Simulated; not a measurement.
The nuclear charge of the rutherfordium ion Rf+ is varied continuously with 103 electrons held in [Rn] 5f14 6d1 7s2. Calculated with a radial shooting solver on a logarithmic mesh with Libxc functionals: scalar-relativistic Kohn-Sham, PBE, spin-polarised, spherical densities, finite nucleus; open shells are filled with parallel spins first (spin-orbit coupling, left out, can overturn this in heavy ions); Fermi nuclear charge, rms radius 5.95 fm (estimated from 0.836 A^(1/3) + 0.57 fm). By the Hellmann-Feynman theorem dE/dZ = E(electron-nucleus)/Z, the electronic potential at the nucleus (averaged over a nucleus of fixed radius). The scalar-relativistic energy here is not variational (the density holds large components alone), so the two differ by a part that grows with Z.

[
 {"Z": "103", "E (hartree)": "-37491.9227", "E(electron-nucleus)/Z (hartree)": "-944.001", "HOMO": "6d", "e(HOMO) (eV)": "-1.498", "<r> HOMO (bohr)": "3.291"},
 {"Z": "103.1", "E (hartree)": "-37587.9935", "E(electron-nucleus)/Z (hartree)": "-945.718", "HOMO": "6d", "e(HOMO) (eV)": "-2.160", "<r> HOMO (bohr)": "3.129"},
 {"Z": "103.2", "E (hartree)": "-37684.2428", "E(electron-nucleus)/Z (hartree)": "-947.437", "HOMO": "6d", "e(HOMO) (eV)": "-2.866", "<r> HOMO (bohr)": "3.000"},
 {"Z": "103.3", "E (hartree)": "-37780.6707", "E(electron-nucleus)/Z (hartree)": "-949.157", "HOMO": "6d", "e(HOMO) (eV)": "-3.611", "<r> HOMO (bohr)": "2.894"},
 {"Z": "103.4", "E (hartree)": "-37877.2775", "E(electron-nucleus)/Z (hartree)": "-950.880", "HOMO": "6d", "e(HOMO) (eV)": "-4.391", "<r> HOMO (bohr)": "2.803"},
 {"Z": "103.5", "E (hartree)": "-37974.0634", "E(electron-nucleus)/Z (hartree)": "-952.604", "HOMO": "6d", "e(HOMO) (eV)": "-5.203", "<r> HOMO (bohr)": "2.724"},
 {"Z": "103.6", "E (hartree)": "-38071.0287", "E(electron-nucleus)/Z (hartree)": "-954.331", "HOMO": "6d", "e(HOMO) (eV)": "-6.043", "<r> HOMO (bohr)": "2.655"},
 {"Z": "103.7", "E (hartree)": "-38168.1736", "E(electron-nucleus)/Z (hartree)": "-956.061", "HOMO": "6d", "e(HOMO) (eV)": "-6.910", "<r> HOMO (bohr)": "2.593"},
 {"Z": "103.8", "E (hartree)": "-38265.4983", "E(electron-nucleus)/Z (hartree)": "-957.792", "HOMO": "6d", "e(HOMO) (eV)": "-7.803", "<r> HOMO (bohr)": "2.537"},
 {"Z": "103.9", "E (hartree)": "-38363.0033", "E(electron-nucleus)/Z (hartree)": "-959.526", "HOMO": "6d", "e(HOMO) (eV)": "-8.720", "<r> HOMO (bohr)": "2.486"},
 {"Z": "104", "E (hartree)": "-38460.6886", "E(electron-nucleus)/Z (hartree)": "-961.263", "HOMO": "6d", "e(HOMO) (eV)": "-9.660", "<r> HOMO (bohr)": "2.439"},
 {"Z": "104.1", "E (hartree)": "-38558.5547", "E(electron-nucleus)/Z (hartree)": "-963.003", "HOMO": "6d", "e(HOMO) (eV)": "-10.623", "<r> HOMO (bohr)": "2.396"},
 {"Z": "104.2", "E (hartree)": "-38656.6019", "E(electron-nucleus)/Z (hartree)": "-964.745", "HOMO": "6d", "e(HOMO) (eV)": "-11.606", "<r> HOMO (bohr)": "2.357"},
 {"Z": "104.3", "E (hartree)": "-38754.8303", "E(electron-nucleus)/Z (hartree)": "-966.490", "HOMO": "6d", "e(HOMO) (eV)": "-12.609", "<r> HOMO (bohr)": "2.320"},
 {"Z": "104.4", "E (hartree)": "-38853.2403", "E(electron-nucleus)/Z (hartree)": "-968.237", "HOMO": "6d", "e(HOMO) (eV)": "-13.632", "<r> HOMO (bohr)": "2.285"},
 {"Z": "104.5", "E (hartree)": "-38951.8323", "E(electron-nucleus)/Z (hartree)": "-969.988", "HOMO": "6d", "e(HOMO) (eV)": "-14.674", "<r> HOMO (bohr)": "2.252"},
 {"Z": "104.6", "E (hartree)": "-39050.6065", "E(electron-nucleus)/Z (hartree)": "-971.741", "HOMO": "6d", "e(HOMO) (eV)": "-15.734", "<r> HOMO (bohr)": "2.222"},
 {"Z": "104.7", "E (hartree)": "-39149.5633", "E(electron-nucleus)/Z (hartree)": "-973.497", "HOMO": "6d", "e(HOMO) (eV)": "-16.813", "<r> HOMO (bohr)": "2.193"},
 {"Z": "104.8", "E (hartree)": "-39248.7029", "E(electron-nucleus)/Z (hartree)": "-975.256", "HOMO": "6d", "e(HOMO) (eV)": "-17.908", "<r> HOMO (bohr)": "2.165"},
 {"Z": "104.9", "E (hartree)": "-39348.0257", "E(electron-nucleus)/Z (hartree)": "-977.018", "HOMO": "6d", "e(HOMO) (eV)": "-19.021", "<r> HOMO (bohr)": "2.139"},
 {"Z": "105", "E (hartree)": "-39447.5320", "E(electron-nucleus)/Z (hartree)": "-978.783", "HOMO": "6d", "e(HOMO) (eV)": "-20.151", "<r> HOMO (bohr)": "2.114"}
]

The central difference of E at Z = 104 is -977.757 hartree, to compare with the third column; the second derivative is -18.1 hartree.

Time and hardware: 21 timed runs behind this took 0.48 to 0.53 s of wall time each (median 0.5 s), on one thread (processor not recorded).
